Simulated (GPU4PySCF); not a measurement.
C₁₂H₁₂Cr, neutral, multiplicity 1. Atoms are numbered in the order given.

```xyz
25

Cr     0.0000     0.0000     0.0000
C     -0.7073     1.2251     1.6044
C     -1.4146     0.0000     1.6044
C     -0.7073    -1.2251     1.6044
C      0.7073    -1.2251     1.6044
C      1.4146     0.0000     1.6044
C      0.7073     1.2251     1.6044
H     -1.2490     2.1634     1.5521
H     -2.4981     0.0000     1.5521
H     -1.2490    -2.1634     1.5521
H      1.2490    -2.1634     1.5521
H      2.4981     0.0000     1.5521
H      1.2490     2.1634     1.5521
C      0.7073    -1.2251    -1.6044
C     -0.7073    -1.2251    -1.6044
C     -1.4146     0.0000    -1.6044
C     -0.7073     1.2251    -1.6044
C      0.7073     1.2251    -1.6044
C      1.4146     0.0000    -1.6044
H      1.2490    -2.1634    -1.5521
H     -1.2490    -2.1634    -1.5521
H     -2.4981     0.0000    -1.5521
H     -1.2490     2.1634    -1.5521
H      1.2490     2.1634    -1.5521
H      2.4981     0.0000    -1.5521
```

Geometry optimised at r2SCAN-D4/def2-TZVP. The multiplicity is an assumed one; no other spin state was optimised. The isomer is the one that the SMILES or the coordinates give; other isomers of the formula were not compared.

Computed with PBE0/pcSseg-1 in GPU4PySCF.

GIAO shieldings, no solvent; atoms alike by connectivity are averaged. δ = σ(ref) − σ: ¹³C against TMS (σ = 186.3 ppm); ¹H against TMS (σ = 31.56 ppm), references at their B3LYP-D3(BJ)/def2-TZVP geometries, non-relativistic (references run with PySCF on processors).

**Question.** Estimate the chemical shifts. (An estimate is asked for; the answer gives what the named calculation found.)

**Answer.** 
```csv
nucleus,atoms,count,δ (ppm)
¹³C,"C2, C3, C4, C5, C6, C7, C14, C15, C16, C17, C18, C19",12,79.4
¹H,"H8, H9, H10, H11, H12, H13, H20, H21, H22, H23, H24, H25",12,4.15
```
